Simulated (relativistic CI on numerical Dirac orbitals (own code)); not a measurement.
Level scheme of No LX

Calculated at this level of theory: Dirac-Coulomb-Breit CI, separate exchange-only KLI orbitals for each configuration, model QED, unscaled Slater integrals (own radial code, finite nucleus).

CI space (outside the closed core [Ar] 3d10): 4s²4p⁶4d⁷, 4s²4p⁶4d⁶4f, 4s²4p⁵4d⁸, 4s²4p⁵4d⁷4f, 4s4p⁶4d⁸, 4s4p⁶4d⁷4f, 4s²4p⁶4d⁶5s, 4s²4p⁶4d⁵4f5s, 4s²4p⁶4d⁶5p, 4s²4p⁵4d⁷5s, 4s²4p⁶4d⁶5f, 4s²4p⁶4d⁵5s5p, 4p⁶4d⁸4f, 4s²4p⁶4d⁶6s, 4s4p⁶4d⁷5s, 4p⁶4d⁹, 4p⁵4d¹⁰, 4p⁵4d⁹4f, 4s²4p⁶4d⁵5s², 4s²4p⁶4d⁴4f5s², 4s²4p⁵4d⁵4f5s², 4s4p⁶4d⁵4f5s², 4p⁶4d⁸5s, 4p⁵4d⁹5s, 4p⁵4d⁸4f5s, 4p⁶4d⁷5s², 4p⁶4d⁶4f5s², 4p⁵4d⁸5s², 4p⁵4d⁷4f5s². Double excitations out of closed p, d and f shells are left out; levels of such configurations are missing from the list, as are those of other unlisted configurations, and high levels can miss mixing partners.

The lowest level is 4s²4p⁶4d⁷ ⁴F9/2, with 53 % of that term; Hund's rules for 4s²4p⁶4d⁷ give ⁴F with J = 9/2, in agreement.

| No. | Configuration | Term | J | E (eV) | % | Next component (%) | Landé g | Lifetime (s) |
| --- | --- | --- | --- | --- | --- | --- | --- | --- |
| 1 | 4s²4p⁶4d⁷ | ⁴F | 9/2 | 0.000 | 53 | 40 ²G | 1.204 |  |
| 2 | 4s²4p⁶4d⁷ | ²P | 3/2 | 8.419 | 49 | 29 ²D | 1.202 |  |
| 3 | 4s²4p⁶4d⁷ | ²D | 5/2 | 14.221 | 52 | 21 ⁴P | 1.204 | 1.36e-01 |
| 4 | 4s²4p⁶4d⁷ | ⁴F | 7/2 | 93.453 | 81 | 17 ²G | 1.168 | 9.21e-08 |
| 5 | 4s²4p⁶4d⁷ | ⁴F | 9/2 | 97.576 | 40 | 37 ²H | 1.115 | 1.68e-07 |
| 6 | 4s²4p⁶4d⁷ | ⁴P | 3/2 | 100.130 | 38 | 32 ²D | 1.050 | 9.88e-08 |
| 7 | 4s²4p⁶4d⁷ | ⁴P | 5/2 | 101.464 | 56 | 21 ²D | 1.370 | 1.71e-07 |
| 8 | 4s²4p⁶4d⁷ | ²P | 1/2 | 102.269 | 51 | 48 ⁴P | 1.631 | 1.39e-07 |
| 9 | 4s²4p⁶4d⁷ | ²H | 11/2 | 103.025 | 99 | 1 4s²4p⁵4d⁷4f ²H | 1.081 | 1.95e-06 |
| 10 | 4s²4p⁶4d⁷ | ²F | 7/2 | 108.104 | 62 | 35 ²G | 1.045 | 7.95e-07 |
| 11 | 4s²4p⁶4d⁷ | ²F | 5/2 | 110.125 | 55 | 35 ²D | 1.021 | 3.90e-07 |
| 12 | 4s²4p⁶4d⁷ | ²D | 3/2 | 123.266 | 88 | 7 ²P | 0.813 | 2.89e-07 |
| 13 | 4s²4p⁶4d⁷ | ⁴F | 5/2 | 191.608 | 69 | 27 ²D | 1.078 | 5.23e-08 |
| 14 | 4s²4p⁶4d⁷ | ⁴P | 3/2 | 194.321 | 37 | 36 ⁴F | 1.135 | 6.18e-08 |
| 15 | 4s²4p⁶4d⁷ | ²H | 9/2 | 197.442 | 55 | 38 ²G | 1.004 | 9.89e-08 |
| 16 | 4s²4p⁶4d⁷ | ⁴P | 1/2 | 198.191 | 51 | 48 ²P | 1.688 | 8.16e-08 |
| 17 | 4s²4p⁶4d⁷ | ²G | 7/2 | 198.991 | 47 | 36 ²F | 1.027 | 9.83e-08 |
| 18 | 4s²4p⁶4d⁷ | ²D | 5/2 | 215.429 | 64 | 23 ²F | 1.164 | 8.36e-08 |
| 19 | 4s²4p⁶4d⁷ | ²D | 3/2 | 294.654 | 49 | 29 ⁴F | 0.816 | 4.04e-08 |
| 20 | 4s²4p⁶4d⁶4f | ⁴G° | 9/2 | 326.409 | 22 | 20 ²H° | 1.079 | 1.22e-10 |
| 21 | 4s²4p⁶4d⁶4f | ⁴F° | 7/2 | 330.689 | 20 | 16 ²G° | 1.143 | 8.11e-11 |
| 22 | 4s²4p⁶4d⁶4f | ⁴H° | 11/2 | 330.846 | 21 | 18 ²H° | 1.112 | 2.75e-09 |
| 23 | 4s²4p⁶4d⁶4f | ⁴D° | 5/2 | 333.154 | 20 | 18 ⁴F° | 1.210 | 1.54e-10 |
| 24 | 4s²4p⁶4d⁶4f | ⁴D° | 3/2 | 333.970 | 26 | 20 ²D° | 1.079 | 7.55e-10 |
| 25 | 4s²4p⁶4d⁶4f | ⁴D° | 1/2 | 334.135 | 55 | 29 ²P° | 0.364 | 1.43e-10 |
| 26 | 4s²4p⁶4d⁶4f | ²F° | 5/2 | 336.694 | 24 | 22 ⁴F° | 1.022 | 2.07e-10 |
| 27 | 4s²4p⁶4d⁶4f | ²I° | 13/2 | 336.855 | 23 | 19 ⁴H° | 1.081 | 4.37e-06 |
| 28 | 4s²4p⁶4d⁶4f | ⁴P° | 3/2 | 338.331 | 17 | 15 ⁴D° | 1.338 | 8.08e-11 |
| 29 | 4s²4p⁶4d⁶4f | ²H° | 9/2 | 340.046 | 23 | 23 ²G° | 1.045 | 7.73e-09 |
| 30 | 4s²4p⁶4d⁶4f | ²G° | 7/2 | 342.547 | 20 | 19 ⁴F° | 1.050 | 1.57e-09 |

Energies count from the lowest computed level; ° marks odd parity; lifetimes are radiative, by E1, M1, E2, M2, E3 decay to levels of this space only; some are left blank where a channel outside the calculation adds to the decay or the decay crosses a small, uncertain gap.

The mean weight of the leading LS term, summed over parents, in these 30 levels is 46 %, and that of the leading jj configuration (from the same eigenvectors) 99 %, so jj coupling describes them better and the LS labels are nominal.

At this charge energies of transitions that change n are usually good to better than 1 %, and those within a shell (Δn = 0) to a few per cent.

LS names give the leading component of a level, which can be under half, so a name can repeat, a term be missing and a line seem to break the LS rules.

The calculation behind this took 18 s on one thread of Intel Xeon Platinum 8488C (Sapphire Rapids). The host was shared, so the time is rough.
